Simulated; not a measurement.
Program: an electronic-structure code.

The input (input.yaml):

```yaml
crystal:
  periodic: [false, false, false]
  atoms:
    - { symbol: C, position_ang: [-1.559676, -0.475253, -0.151022] }
    - { symbol: C, position_ang: [-0.143096, 0.056782, -0.222868] }
    - { symbol: Si, position_ang: [1.236493, -1.198698, -0.386066] }
    - { symbol: Sn, position_ang: [0.343035, 1.83085, 0.903958] }
    - { symbol: Te, position_ang: [0.155157, 1.676716, -1.785238] }
    - { symbol: H, position_ang: [-1.810106, -1.068741, -1.047307] }
    - { symbol: H, position_ang: [-2.311284, 0.326121, -0.076034] }
    - { symbol: H, position_ang: [-1.678707, -1.134715, 0.726735] }
    - { symbol: H, position_ang: [1.126896, -2.221338, 0.708217] }
    - { symbol: H, position_ang: [2.562517, -0.520744, -0.275219] }
    - { symbol: H, position_ang: [1.150965, -1.915161, -1.698176] }
    - { symbol: H, position_ang: [-0.9436, 2.580146, 1.733911] }
    - { symbol: H, position_ang: [1.891707, 2.029334, 1.58391] }
basis:
  gaussian: { orbitals: def2-SVP }
hamiltonian:
  xc: pbe0
  dispersion: d4
neb:
  order_check: false
  images: 7
  f_tol: 0.05
  max_iterations: 8
  final_atoms:
    - { symbol: C, position_ang: [-1.5495039, -0.51873783, 0.07321679] }
    - { symbol: C, position_ang: [-0.16653919, 0.02979275, -0.21208935] }
    - { symbol: Si, position_ang: [1.22537706, -1.21049903, -0.38905673] }
    - { symbol: Sn, position_ang: [0.37676035, 1.92726259, 0.65763385] }
    - { symbol: Te, position_ang: [-0.0855655, 1.47275602, -1.96311401] }
    - { symbol: H, position_ang: [-1.87819347, -1.20727807, -0.72413157] }
    - { symbol: H, position_ang: [-2.31377912, 0.27035863, 0.15152671] }
    - { symbol: H, position_ang: [-1.55026159, -1.08575557, 1.02073293] }
    - { symbol: H, position_ang: [1.02375211, -2.06749551, -1.60077575] }
    - { symbol: H, position_ang: [1.26156643, -2.10833169, 0.81469629] }
    - { symbol: H, position_ang: [2.53644746, -0.50253973, -0.49362086] }
    - { symbol: H, position_ang: [-0.83950264, 2.74559755, 1.52709028] }
    - { symbol: H, position_ang: [1.97974301, 2.2201689, 1.1526924] }
  initial_path:
    images:
      - { positions_ang: [[-1.559676, -0.475253, -0.151022], [-0.143096, 0.056782, -0.222868], [1.236493, -1.198698, -0.386066], [0.343035, 1.83085, 0.903958], [0.155157, 1.676716, -1.785238], [-1.810106, -1.068741, -1.047307], [-2.311284, 0.326121, -0.076034], [-1.678707, -1.134715, 0.726735], [1.126896, -2.221338, 0.708217], [2.562517, -0.520744, -0.275219], [1.150965, -1.915161, -1.698176], [-0.9436, 2.580146, 1.733911], [1.891707, 2.029334, 1.58391]] }
      - { positions_ang: [[-1.53703463, -0.47614597, -0.11244907], [-0.14530858, 0.07404208, -0.25443621], [1.22865572, -1.18053178, -0.38883637], [0.36293547, 1.84347259, 0.85960699], [0.08094525, 1.60986698, -1.84732696], [-1.81034398, -1.09782314, -0.97601456], [-2.29739964, 0.33800422, -0.05866822], [-1.62363435, -1.07286973, 0.7916015], [1.00711305, -2.28513658, 0.52746684], [2.48043583, -0.59005066, -0.04598683], [1.31676511, -1.73163806, -1.69908198], [-0.95577595, 2.54490321, 1.72512385], [1.91294771, 1.98920583, 1.49380203]] }
      - { positions_ang: [[-1.51439327, -0.47703895, -0.07387615], [-0.14752116, 0.09130215, -0.28600443], [1.22081844, -1.16236555, -0.39160674], [0.38283594, 1.85609517, 0.81525598], [0.0067335, 1.54301796, -1.90941592], [-1.81058196, -1.12690527, -0.90472211], [-2.28351529, 0.34988745, -0.04130245], [-1.5685617, -1.01102447, 0.85646799], [0.88733011, -2.34893515, 0.34671669], [2.39835465, -0.65935731, 0.18324534], [1.48256521, -1.54811511, -1.69998796], [-0.96795189, 2.50966042, 1.7163367], [1.93418841, 1.94907767, 1.40369406]] }
      - { positions_ang: [[-1.4917519, -0.47793192, -0.03530322], [-0.14973374, 0.10856223, -0.31757264], [1.21298117, -1.14419933, -0.3943771], [0.40273641, 1.86871776, 0.77090497], [-0.06747826, 1.47616893, -1.97150488], [-1.81081994, -1.15598741, -0.83342967], [-2.26963093, 0.36177067, -0.02393667], [-1.51348905, -0.9491792, 0.92133449], [0.76754716, -2.41273373, 0.16596653], [2.31627348, -0.72866397, 0.41247751], [1.64836532, -1.36459217, -1.70089394], [-0.98012784, 2.47441763, 1.70754955], [1.95542912, 1.9089495, 1.31358609]] }
      - { positions_ang: [[-1.46911053, -0.47882489, 0.0032697], [-0.15194632, 0.1258223, -0.34914085], [1.20514389, -1.12603311, -0.39714747], [0.42263688, 1.88134035, 0.72655397], [-0.14169001, 1.40931991, -2.03359384], [-1.81105792, -1.18506954, -0.76213723], [-2.25574657, 0.37365389, -0.0065709], [-1.4584164, -0.88733394, 0.98620099], [0.64776422, -2.4765323, -0.01478363], [2.23419231, -0.79797063, 0.64170968], [1.81416543, -1.18106922, -1.70179992], [-0.99230379, 2.43917484, 1.6987624], [1.97666982, 1.86882134, 1.22347811]] }
      - { positions_ang: [[-1.48920888, -0.48880313, 0.02075647], [-0.15559454, 0.10181492, -0.31487798], [1.21020218, -1.14714959, -0.39512479], [0.41116774, 1.89282091, 0.70932394], [-0.12765888, 1.42517894, -2.01597388], [-1.82784181, -1.19062167, -0.75263581], [-2.27025471, 0.34783008, 0.03295351], [-1.4813777, -0.93693935, 0.99483397], [0.74176119, -2.3742731, -0.41128166], [1.99103584, -1.12556089, 0.68495633], [1.99473593, -1.01143685, -1.39975515], [-0.9541035, 2.51578052, 1.65584437], [1.97743812, 1.95665823, 1.20578169]] }
      - { positions_ang: [[-1.50930722, -0.49878136, 0.03824324], [-0.15924276, 0.07780753, -0.2806151], [1.21526048, -1.16826607, -0.3931021], [0.39969861, 1.90430147, 0.69209391], [-0.11362775, 1.44103796, -1.99835392], [-1.8446257, -1.19617381, -0.7431344], [-2.28476284, 0.32200626, 0.07247791], [-1.504339, -0.98654476, 1.00346696], [0.83575816, -2.2720139, -0.80777969], [1.74787937, -1.45315116, 0.72820299], [2.17530644, -0.84180448, -1.09771039], [-0.91590321, 2.59238619, 1.61292634], [1.97820642, 2.04449512, 1.18808526]] }
      - { positions_ang: [[-1.52940556, -0.5087596, 0.05573002], [-0.16289098, 0.05380014, -0.24635223], [1.22031877, -1.18938255, -0.39107941], [0.38822948, 1.91578203, 0.67486388], [-0.09959663, 1.45689699, -1.98073397], [-1.86140959, -1.20172594, -0.73363298], [-2.29927098, 0.29618244, 0.11200231], [-1.52730029, -1.03615016, 1.01209995], [0.92975513, -2.16975471, -1.20427772], [1.5047229, -1.78074142, 0.77144964], [2.35587695, -0.6721721, -0.79566562], [-0.87770292, 2.66899187, 1.57000831], [1.97897471, 2.13233201, 1.17038883]] }
      - { positions_ang: [[-1.5495039, -0.51873783, 0.07321679], [-0.16653919, 0.02979275, -0.21208935], [1.22537706, -1.21049903, -0.38905673], [0.37676035, 1.92726259, 0.65763385], [-0.0855655, 1.47275602, -1.96311401], [-1.87819347, -1.20727807, -0.72413157], [-2.31377912, 0.27035863, 0.15152671], [-1.55026159, -1.08575557, 1.02073293], [1.02375211, -2.06749551, -1.60077575], [1.26156643, -2.10833169, 0.81469629], [2.53644746, -0.50253973, -0.49362086], [-0.83950264, 2.74559755, 1.52709028], [1.97974301, 2.2201689, 1.1526924]] }
  n_images: 5
```

Command:

```bash
$ dft run input.yaml --threads 2 --pin off --max-ram 3072MiB --backend cpu --events-out ev --progress --plain --runs-dir out
```

Problem. Does this input run?

Solution. The program refused the input.

```
Error: YAML parse error: error: line 52 column 3: unknown field `n_images`, expected one of images, spring, climbing, order_check, relax_end_points, f_tol, exx_force_gate, max_iterations, max_displacement, density_extrapolation, optimiser, initial_path, freeze_fraction, magnetization_jump, magnetization_bend, levels_near_fermi, parallel_images, constraints, final_atoms
  --> <input>:52:3
   |
50 |       - { positions_ang: [[-1.52940556, -0.5087596, 0.05573002], [-…
51 |       - { positions_ang: [[-1.5495039, -0.51873783, 0.07321679], [-…
52 |   n_images: 5
   |   ^ unknown field `n_images`, expected one of images, spring, climbing, order_check, relax_end_points, f_tol, exx_force_gate, max_iterations, max_displacement, density_extrapolation, optimiser, initial_path, freeze_fraction, magnetization_jump, magnetization_bend, levels_near_fermi, parallel_images, constraints, final_atoms
```

The PBE0-D4/def2-SVP path search behind this (13 atoms in its input) lasted 0.03 s of wall time on 2 threads of Arm Neoverse V1. The host was shared, so the time is rough. The program was a development build.
